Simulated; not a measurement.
Reactions of GeH$_{2}$OS, SMILES `[OH][Ge][SH]`.

Computed with an electronic-structure code on PBE0-D4/def2-TZVP structures; ΔE is electronic, products minus reactants. CCSD(T)/CBS adds triple-zeta CCSD(T) − MP2 to the extrapolated MP2 energy (def2 sets, frozen cores). This one scheme is used for every species. DFT in def2-TZVPP. For Br, Ge outer-core shells are correlated without core-valence functions, which leaves a few kJ/mol of doubt a bond. Scalar relativity is left out up to krypton. One conformer a species, not always the lowest.

```tsv
reaction	CCSD(T)/CBS(def2) (eV)
`[OH][Ge][SH]` + HCl → `[SH][Ge][Cl]` + H₂O	-0.39
`[OH][Ge][SH]` + HBr → `[OH][Ge][Br]` + H₂S	?
`[OH][Ge][SH]` + dimethylamine → `C[N](C)[Ge][OH]` + H₂S	0.26
`[OH][Ge][SH]` + silanol → `[OH][Ge][O][SiH3]` + H₂S	-0.12
```

Question: Fill in the missing values. (Best estimate.)

Answer: The calculation gave: `[OH][Ge][SH]` + HBr → `[OH][Ge][Br]` + H₂S: -0.44 eV.

Largest T1 diagnostic: 0.015, for `[OH][Ge][SH]`.

Wall times of runs on species here: PBE0-D4/def2-TZVP vibrational analysis (11 runs), 0.8 s to 3 min each. They ran on 2 to 4 threads of various AMD EPYC and Arm Neoverse processors (where recorded). Some shared hosts; development build.
